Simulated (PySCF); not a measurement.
Vertical excitations of a molecule C₂H₅N₃Si from PySCF with TDDFT-B3LYP/def2-SVPD, as energy in eV (oscillator strength): 3.41 (0.000), 3.51 (0.000), 4.46 (0.004), 5.60 (0.032), 6.50 (0.012), 6.55 (0.065), 6.68 (0.005), 6.74 (0.023), 6.97 (0.023), 7.05 (0.018). Lowest triplet (TDA): 2.90 eV. The structure is a stationary point at B3LYP-D3(BJ)/def2-SVP. Other conformers were not sampled.

Task: Which molecule gave these data?
(A) N#C/C=N/[SiH2]N
(B) N#C/N=C\[SiH2]N
(C) N[SiH]1N=CC=N1
(D) N[Si@H]1C=NC=N1

Result: C, N[SiH]1N=CC=N1
